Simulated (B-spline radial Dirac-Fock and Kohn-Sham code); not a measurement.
# EELS cross sections of the Db M3 edge

System: the free dubnium atom in the configuration [Rn] 5f14 6d3 7s2 (predicted ground configuration). Model: the first Born approximation with generalised oscillator strengths from a Dirac-Hartree-Slater potential (longitudinal and transverse terms; continuum final states only, so no white lines or fine structure). Program: a B-spline atomic structure program. The edge is taken at 6172.8 eV (orbital energy of the model).

Input of the calculation (task.json; shells as n, l, electrons):

```json
{"items": [{
  "Z": 105,
  "q": 0,
  "cfg": [[1, 0, 2], [2, 0, 2], [2, 1, 6], [3, 0, 2], [3, 1, 6], [3, 2, 10], [4, 0, 2], [4, 1, 6], [4, 2, 10], [4, 3, 14], [5, 0, 2], [5, 1, 6], [5, 2, 10], [5, 3, 14], [6, 0, 2], [6, 1, 6], [6, 2, 3], [7, 0, 2]],
  "A": 268,
  "rrms": 5.9599,
  "do": "eels",
  "beams": [[60, 5], [60, 20], [80, 5], [80, 10], [100, 5], [100, 50], [100, 100], [120, 5], [120, 50], [200, 10], [200, 20], [200, 50], [200, 100], [300, 50]]
}]}
```

Launch: `python xray2_run.py task.json out`

Partial cross sections σ(β, Δ) in barn, integrated over a window Δ above the edge and up to the collection semi-angle β, for parallel illumination:

```csv
E₀ (kV),β (mrad),Δ = 25 eV,Δ = 50 eV,Δ = 100 eV,Δ = 200 eV,Δ = 300 eV
60,5,0.0174,0.0352,0.0699,0.136,0.197
60,20,0.263,0.535,1.06,2.07,3.00
80,5,0.0243,0.0492,0.0973,0.188,0.273
80,10,0.0956,0.193,0.382,0.741,1.07
100,5,0.0315,0.0636,0.125,0.243,0.351
100,50,1.73,3.54,7.07,13.8,20.2
100,100,3.28,6.87,14.0,27.8,40.8
120,5,0.0389,0.0783,0.154,0.298,0.432
120,50,1.86,3.80,7.60,14.9,21.7
200,10,0.268,0.538,1.06,2.05,2.97
200,20,0.821,1.65,3.27,6.35,9.24
200,50,2.13,4.36,8.74,17.2,25.2
200,100,3.13,6.61,13.6,27.2,40.2
300,50,?,?,?,?,?
```

Task: Give the row for 300 kV and 50 mrad.

Result: 2.28 b for 25 eV, 4.70 b for 50 eV, 9.46 b for 100 eV, 18.7 b for 200 eV, 27.4 b for 300 eV.
